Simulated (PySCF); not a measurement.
Al(F)2(OH)(OH2) (AlF2H3O2), SMILES O.[OH][Al]([F])[F] (of its parts, which are bonded in the computed structure), neutral, multiplicity 1. Atoms are numbered in the order given.

```xyz
8

Al     0.1641    -0.1102    -0.1848
F      1.1310     1.2544    -0.0237
F      0.4540    -1.3508     0.9056
O     -0.4576    -0.5490    -1.7024
H     -0.3432    -0.0485    -2.5130
O     -1.2651     0.6485     0.9498
H     -1.3437     0.0545     1.7164
H     -0.9293     1.4982     1.2833
```
Charge 0, spin multiplicity 1.

Coordinates come from a B3LYP-D3(BJ)/def2-SVP optimisation. One conformer was computed; it need not be the lowest.

The numbers are results of TDDFT-CAM-B3LYP/def2-SVPD (PySCF), not measurements.

Vertical excitations. Isolated molecule, no solvent.

Computed lowest excited states:
```json
[
 {"state": "S1", "energy (eV)": "7.34", "λ (nm)": "169", "f": "0.044", "main pairs": "HOMO→LUMO 73 %, HOMO→LUMO+1 21 %"},
 {"state": "S2", "energy (eV)": "7.83", "λ (nm)": "158", "f": "0.050", "main pairs": "HOMO−1→LUMO 74 %, HOMO−1→LUMO+1 19 %"},
 {"state": "S3", "energy (eV)": "8.52", "λ (nm)": "146", "f": "0.016", "main pairs": "HOMO→LUMO+1 63 %, HOMO→LUMO 23 %"},
 {"state": "S4", "energy (eV)": "8.93", "λ (nm)": "139", "f": "0.046", "main pairs": "HOMO−1→LUMO+1 52 %, HOMO−1→LUMO 15 %, HOMO−3→LUMO 13 %"},
 {"state": "S5", "energy (eV)": "9.00", "λ (nm)": "138", "f": "0.084", "main pairs": "HOMO−3→LUMO 54 %, HOMO−2→LUMO 22 %"},
 {"state": "S6", "energy (eV)": "9.13", "λ (nm)": "136", "f": "0.011", "main pairs": "HOMO−2→LUMO 62 %, HOMO−3→LUMO 16 %"},
 {"state": "S7", "energy (eV)": "9.29", "λ (nm)": "134", "f": "0.006", "main pairs": "HOMO−4→LUMO 82 %"},
 {"state": "S8", "energy (eV)": "9.51", "λ (nm)": "130", "f": "0.003", "main pairs": "HOMO→LUMO+3 44 %, HOMO→LUMO+4 15 %, HOMO−5→LUMO 13 %"},
 {"state": "S9", "energy (eV)": "9.63", "λ (nm)": "129", "f": "0.056", "main pairs": "HOMO−5→LUMO 73 %"},
 {"state": "S10", "energy (eV)": "9.81", "λ (nm)": "126", "f": "0.005", "main pairs": "HOMO→LUMO+2 44 %, HOMO→LUMO+6 27 %, HOMO→LUMO+5 8 %, HOMO−1→LUMO+3 8 %"},
 {"state": "T1", "energy (eV)": "7.01", "λ (nm)": "177", "f": "0", "main pairs": "HOMO→LUMO 60 %, HOMO→LUMO+1 29 %"},
 {"state": "T2", "energy (eV)": "7.50", "λ (nm)": "165", "f": "0", "main pairs": "HOMO−1→LUMO 61 %, HOMO−1→LUMO+1 28 %"},
 {"state": "T3", "energy (eV)": "8.32", "λ (nm)": "149", "f": "0", "main pairs": "HOMO→LUMO+1 51 %, HOMO→LUMO 33 %"},
 {"state": "T4", "energy (eV)": "8.58", "λ (nm)": "144", "f": "0", "main pairs": "HOMO−3→LUMO 58 %"}
]
```
Triplets are in the Tamm–Dancoff approximation, which puts them higher than full response would, so one can lie above its singlet here.
